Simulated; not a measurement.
`OB[SiH2][AlH2]` + CH₃SH → `CS[SiH2]BO` + `[AlH3]`  (cleavage of the Si–Al bond)

Isolated molecules relaxed with PBE0-D4/def2-TZVP; ΔE leaves out vibrations. CCSD(T)/CBS is the MP2 limit (def2-TZVPP, def2-QZVPP) plus CCSD(T) − MP2 in def2-TZVPP, frozen cores. This one scheme is used for every species. Functionals use def2-TZVPP. Each species was taken in one conformer, which may not be the lowest.

CCSD(T)/CBS gives -39.9 kJ/mol.

Problem. Another level gave -41.9 kJ/mol. Which?
A. CCSD(T)/def2-TZVPP
B. HF/def2-TZVPP
C. PBE0-D4/def2-TZVPP
D. SCS-MP2/def2-TZVPP

Solution. B. HF/def2-TZVPP -41.9, CCSD(T)/def2-TZVPP -36.2, PBE0-D4 -31.1, SCS-MP2/def2-TZVPP -45.9 kJ/mol.

Largest T1 diagnostic among the species: 0.015.

From PBE to PBE0 (25 % exact exchange), in def2-TZVPP and without D4, ΔE moves by −3.6 kJ/mol. The D4 term adds −7.9 kJ/mol with B3LYP and −4.4 kJ/mol with PBE0; it sums over pairs of atoms, weighted by their polarisabilities, and B3LYP, whose exchange is more repulsive, gets the larger term.

B3LYP here is the variant with VWN-RPA as its local correlation; programs differ in this.

CCSD(T)/CBS has its own doubt, a few kJ/mol and more with outer-core shells, so smaller differences from it don't rank the levels.

Wall times of runs on species here (4 to 12 atoms): PBE0-D4/def2-TZVPP single point (4 runs), 0.35 to 4.4 s each; MP2/def2-QZVPP single point (2 runs), 9 to 41 s each. They ran on 2 to 4 threads of various AMD EPYC, Arm Neoverse and Intel Xeon processors (where recorded). Some hosts were shared, and the program was a development build.
